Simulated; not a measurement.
Harmonic frequencies (cm⁻¹) at PBE0-D4/def2-TZVP from the program: 65, 65, 96, 211, 272, 272, 659, 659, 2163.

**Question.** Which molecule is it?
A. `C[CH2][Ge]([F])([F])[F]`
B. `[OH][Ge]([F])([Cl])[Cl]`
C. `[OH][Ge]([OH])([OH])[OH]`
D. `[I][GeH]([I])[I]`

**Answer.** D.

Wall-clock times of runs on species here: PBE0-D4/def2-TZVP vibrational analysis (4 runs), 42 s to 4.5 min each. They ran on 4 threads of AMD EPYC 9R45 or Arm Neoverse V2. Shared hosts; development build.
